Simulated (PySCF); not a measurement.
Al(H)2(OH)(MeCN) (C₂H₆AlNO), SMILES CC#N.[OH][AlH2] (of its parts, which are bonded in the computed structure), neutral, multiplicity 1. Atoms are numbered in the order given.

```xyz
11

Al    -1.5759     0.3560    -0.0274
H     -2.1479    -0.7748     0.9613
H     -1.9553     0.3514    -1.5980
O     -1.2950     1.8953     0.7517
H     -1.2457     2.6941     0.2041
C      2.7180    -1.4824    -0.2745
C      1.3953    -0.8910    -0.2313
N      0.3319    -0.4159    -0.1909
H      3.4491    -0.8064     0.2119
H      3.0272    -1.6505    -1.3253
H      2.7163    -2.4531     0.2604
```

Coordinates come from a PBE-D3(BJ)/def2-SVP optimisation. The structure was generated by enumeration; whether it is a known compound was not checked.

Two levels are set side by side: PBE/pcSseg-1 (PySCF) and PBE0/pcSseg-1 (PySCF). GIAO shifts against H2O (¹⁷O), NH3 (¹⁵N), TMS (¹H), TMS (¹³C) at the same level; non-relativistic, no solvent, atoms listed together averaged. Differences are taken from unrounded values.

| quantity | PBE0 |
|---|---|
| δ(¹⁷O) of O4 (ppm) | 22.6 |
| δ(¹H) of H5 (ppm) | 0.91 |
| δ(¹³C) of C6 (ppm) | 5.5 |
| δ(¹³C) of C7 (ppm) | 128.8 |
| δ(¹⁵N) of N8 (ppm) | 254.9 |

What does PBE give, and how far is it from PBE0? (The exact figures need the calculation; the answer reports its results.)


```
quantity              PBE  PBE minus PBE0
------------------  -----  --------------
δ(¹⁷O) of O4 (ppm)   32.8            10.2
δ(¹H) of H5 (ppm)    0.95            0.04
δ(¹³C) of C6 (ppm)    5.2            -0.2
δ(¹³C) of C7 (ppm)  126.0            -2.8
δ(¹⁵N) of N8 (ppm)  254.3            -0.6
```

Rough cost on one machine, each run with all the roots and properties that it gave: PBE0 against PBE within a factor of 2.
